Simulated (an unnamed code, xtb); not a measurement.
One start, two levels: C2H6Cl2Si (intended: SMILES [SiH3]CC(Cl)Cl), positions of Si1 and C2 exchanged.

```xyz
11

Si     0.2253     0.6059     0.3976
C      0.4030    -1.2434     0.7089
C     -0.5120     0.9577    -0.9014
Cl    -2.1909     0.3495    -0.9004
Cl     0.3503     0.3509    -2.3423
H      1.1646    -1.8662    -0.3837
H      1.1212    -1.4521     1.9745
H     -0.9251    -1.8673     0.8021
H     -0.3187     1.0501     1.2578
H      1.2423     1.0510     0.3720
H     -0.5602     2.0639    -0.9852
```
Charge 0, spin multiplicity 1.

With GFN2-xTB in xtb the first stationary point (minimum) lies 1344.7 kJ/mol below the start; it is the isomer set up by the exchange (against the intended structure: lost Si1–H6, Si1–H7, Si1–H8, C2–C3 …; formed Si1–C3, Si1–H9, Si1–H10, C2–H6 …), SMILES C[SiH2]C(Cl)Cl; point group Cs.

Task: What does PBE0/def2-TZVP, restricted as run in the unnamed code give from the same start?

Result: The same connectivity: the first stationary point (minimum) lies 1035.9 kJ/mol below the start; it is the isomer set up by the exchange (against the intended structure: lost Si1–H6, Si1–H7, Si1–H8, C2–C3 …; formed Si1–C3, Si1–H9, Si1–H10, C2–H6 …), SMILES C[SiH2]C(Cl)Cl; point group Cs.
Bonds (Å): Si1–C2 1.860, Si1–C3 1.904, Si1–H9 1.487, Si1–H10 1.487, C2–H6 1.092, C2–H7 1.092, C2–H8 1.092, C3–Cl4 1.779, C3–Cl5 1.779, C3–H11 1.088; angles (°): C2–Si1–C3 110.5, C2–Si1–H9 112.0, C2–Si1–H10 112.0, C3–Si1–H9 106.3, C3–Si1–H10 106.3, H9–Si1–H10 109.2, Si1–C2–H6 110.7, Si1–C2–H7 110.1, Si1–C2–H8 110.7, H6–C2–H7 108.3, H6–C2–H8 108.5, H7–C2–H8 108.3, Si1–C3–Cl4 110.0, Si1–C3–Cl5 110.0 (the first ones only). PBE0: The intended structure (SMILES [SiH3]CC(Cl)Cl), in its Cs conformer, lies 35.40 kJ/mol higher at this level. Bonds are judged by distance (1.2 times the sum of covalent radii, 1.32 for bridging hydrogen, 1.5 where pieces are held stiffly; atoms across a flat four-ring of two O, N, S or halogen bridges, and doubly bridged s-block atoms, are not joined).
